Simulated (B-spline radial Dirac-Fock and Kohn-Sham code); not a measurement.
Electron momentum distribution of Cf³⁺: Compton profiles

System: Cf³⁺ in the configuration 1s2 2s2 2p6 3s2 3p6 3d10 4s2 4p6 4d10 4f14 5s2 5p6 5d10 5f9 6s2 6p6, inside a Watson sphere of charge -3 and radius 1.8 Å (a model of the Madelung potential; inside it an electron's potential energy is raised by 24.0 eV).

Method: the impulse approximation on configuration-average Dirac-Fock orbitals. Computed with a B-spline atomic structure program. pz is in atomic units of momentum; subshell profiles are per electron, for a selection of subshells; open shells are spread over both j values by their weights.

```csv
pz,J total,J 2p3/2,J 4f5/2,J 6p1/2,J 6p3/2
0,9.567,0.0142,0.0419,0.332,0.390
0.15,9.536,0.0142,0.0419,0.332,0.390
0.21,9.505,0.0142,0.0419,0.331,0.390
0.31,9.427,0.0142,0.0419,0.330,0.387
0.46,9.237,0.0142,0.0419,0.324,0.375
0.67,8.821,0.0142,0.0419,0.303,0.335
0.98,7.983,0.0142,0.0419,0.243,0.238
1.4,6.864,0.0142,0.0419,0.139,0.107
2.1,5.637,0.0142,0.0419,0.0350,0.0233
3.1,4.296,0.0141,0.0418,0.0177,0.0176
4.5,2.836,0.0141,0.0413,0.00997,0.00590
6.6,1.938,0.0141,0.0377,0.00200,0.00187
9.7,1.240,0.0139,0.0263,0.00136,0.000846
14,0.6741,0.0133,0.0115,0.000238,0.000201
21,0.3104,0.0113,0.00222,0.000154,0.000100
30,0.1404,0.00783,0.000271,2.78e-05,1.60e-05
44,0.05323,0.00348,1.54e-05,1.12e-05,1.22e-05
65,0.01832,0.000882,< 1e-6,6.31e-06,3.81e-06
95,0.006482,0.000143,< 1e-6,1.66e-06,< 1e-6
140,0.002117,1.60e-05,< 1e-6,< 1e-6,< 1e-6
```

J(0) = 9.567. The 6p3/2 subshell gives the largest part, 16 %.

Mean momentum ⟨p⟩ by subshell (a.u.): 1s1/2 127, 2s1/2 44.8, 2p1/2 57.8, 2p3/2 44.5, 3s1/2 21.9, 3p1/2 26.1, 3p3/2 22.1, 3d3/2 26.5, 3d5/2 25.4, 4s1/2 11.8, 4p1/2 13.3, 4p3/2 11.7, 4d3/2 13.2, 4d5/2 12.7, 4f5/2 14.0, 4f7/2 13.8, 5s1/2 6.04, 5p1/2 6.52, 5p3/2 5.74, 5d3/2 5.89, 5d5/2 5.66, 5f5/2 4.66, 5f7/2 4.53, 6s1/2 2.56, 6p1/2 2.62, 6p3/2 2.18.
